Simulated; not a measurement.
Reactions of `C[SiH]1CCO1`.

Computed with an electronic-structure code on PBE0-D4/def2-TZVP structures; ΔE is electronic, products minus reactants. CBS: MP2 limit from def2 TZ/QZ plus the TZ coupled-cluster correction, frozen cores. This one scheme is used for every species, atoms too. DFT in def2-TZVPP. B3LYP here is the variant with VWN-RPA as its local correlation; programs differ in this. Open shells (•) are unrestricted, without spin–orbit coupling. Spin–orbit coupling would lower the free atoms: a little for C, O, Si. Bonds to Br are less sure, by a few kJ/mol each and by 10 to 20 or more in all where they break to atoms, as the def2 sets lack core-valence functions. Scalar relativity is left out up to krypton. One conformer a species, not always the lowest.

```tsv
reaction	CCSD(T)/CBS(def2) (eV)
`C[SiH]1CCO1` + HBr → `Br[SiH]1CCO1` + CH₄	-1.14
`C[SiH]1CCO1` → `O[SiH]1CCC1`	-0.32
`C[SiH]1CCO1` → `C1C[SiH2]CO1`	1.34
`C[SiH]1CCO1` → `CC1(O)C[SiH2]1`	2.21
`C[SiH]1CCO1` + `BNC` → `BN(C)C` + `C1C[SiH2]O1`	0.76
`C[SiH]1CCO1` → `C=CO[SiH2]C`	0.26
`C[SiH]1CCO1` + `NS` → `S[SiH]1CCO1` + CH₃NH₂	?
`C[SiH]1CCO1` → `C=C[SiH](C)O`	?
`C[SiH]1CCO1` → 3 C• + 8 H• + O• + Si•	52.46
`C[SiH]1CCO1` + `CC(C)[O][AlH][F]` → `C1C[SiH2]O1` + `CC(C)[O][Al]([CH3])[F]`	?
```

(1) Fill in the missing values. (Best estimate.)

Largest T1 diagnostic: 0.012, for `BNC`.

Results:

(1) Computed: `C[SiH]1CCO1` + `NS` → `S[SiH]1CCO1` + CH₃NH₂: -0.89 eV; `C[SiH]1CCO1` → `C=C[SiH](C)O`: -0.45 eV; `C[SiH]1CCO1` + `CC(C)[O][AlH][F]` → `C1C[SiH2]O1` + `CC(C)[O][Al]([CH3])[F]`: +0.05 eV.

Wall times of runs on species here (2 to 17 atoms): PBE0-D4/def2-TZVPP single point (17 runs), 0.25 to 31 s each on 2 to 4 threads, plus one NVIDIA H100 GPU for 3 of the runs; PBE0-D4/def2-TZVP vibrational analysis (11 runs), 1.7 s to 5.1 min each on 2 to 4 threads, plus one NVIDIA H100 GPU for one of the runs. They ran on various AMD EPYC, Arm Neoverse and Intel Xeon processors (where recorded). Some hosts and some GPUs were shared with other jobs. The program was a development build.
